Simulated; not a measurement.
A structure drawn as `C[N]=[Nb]([OH])([OH])[OH]`, with this starting geometry:

Cartesian coordinates in Å:
```
C 1.777 0.031 -0.828
N 1.079 0.340 0.376
Nb -0.765 -0.103 0.612
O -1.329 0.473 2.570
O -1.887 0.842 -0.751
O -0.998 -2.128 0.467
H 2.782 0.361 -0.805
H 1.183 0.540 -1.652
H 1.691 -1.117 -1.026
H -1.351 1.439 2.446
H -1.405 1.652 -0.942
H -0.776 -2.330 -0.467
```

The species carries charge 0 and has multiplicity 1. Nb takes the def2 core potential.

Problem. Relax it with the program at PBE-D4/def2-SVP and then PBE0-D4/def2-TZVP. Is the drawn bonding still there?

Solution. Yes, every drawn bond is still there and no new one forms.

Problem. Give the relaxed structure. (An estimate is asked.)

Solution. The calculation gave: 
```xyz
12

C    -1.521   -0.394    1.304
N    -0.464   -0.121    0.398
Nb    0.838    0.216   -0.718
O     1.850   -1.385   -0.970
O     0.078    0.795   -2.373
O     1.935    1.590    0.032
H    -1.513   -1.444    1.617
H    -2.496   -0.189    0.847
H    -1.439    0.224    2.205
H     1.726   -2.253   -0.587
H    -0.841    0.904   -2.618
H     1.847    2.056    0.863
```
All modes are real.

Atoms count as bonded under 1.1 times the sum of their covalent radii (H–H under 0.85 Å, pairs among N, O and F under 1.55 Å), and a drawn bond as lost past 1.3 times.

Wall times of runs on this molecule (12 atoms): PBE0-D4/def2-SVP single point, 0.8 s; PBE0-D4/def2-TZVP relaxation, 15 s; PBE0-D4/def2-TZVP vibrational analysis, 2.2 min. They ran on 4 threads of Intel Xeon 6975P-C. The hosts were shared with other jobs. The program was a development build.
